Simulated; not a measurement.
The numbers below are computed, except where a source is named.
Dipole-allowed excitations along the series with 79 electrons in [Xe] 4f14 5d10 6s1. Level of theory: scalar-relativistic Kohn-Sham, LB94 model potential, spin-polarised, spherical densities, finite nucleus; open shells are filled with parallel spins first (spin-orbit coupling, left out, can overturn this in heavy ions); Fermi nuclear charge, rms radius of each element as measured or else 0.836 A^(1/3) + 0.57 fm (a radial shooting solver on a logarithmic mesh with Libxc functionals). Time-dependent linear response with the Hartree and adiabatic LDA kernel, continuum included through the Sternheimer equations, no spin-orbit coupling, so fine structure and intercombination lines are absent. Lines are the poles of the dipole polarisability below minus the highest occupied eigenvalue, found on a grid refined at the orbital gaps; the lowest seven at most are given, and weak or close lines can be missed. The first line takes the name of the lowest orbital gap if no other gap lies below it; otherwise a line is named after a gap within 0.6 % of it, if that gap stands alone.

| species | -e(HOMO) (eV) | lowest orbital gap (eV) | first line (eV) | f | strongest line (eV) | its f | static alpha (bohr^3) |
|---|---|---|---|---|---|---|---|
| Fm21+ | 466.68 | 6s-6p 62.567 | 64.018 (6s-6p) | 1.01 | 182.93 (unassigned) | 8.90 | 0.4839 |
| Md22+ | 500.14 | 6s-6p 66.667 | 68.159 (6s-6p) | 1.02 | 189.83 (unassigned) | 9.39 | 0.4395 |
| No23+ | 534.69 | 6s-6p 70.963 | 72.495 (6s-6p) | 1.02 | 196.66 (unassigned) | 9.59 | 0.4002 |

Run times: 3 timed runs behind this needed 21 to 26 s of wall time each, on one thread (processor not recorded).
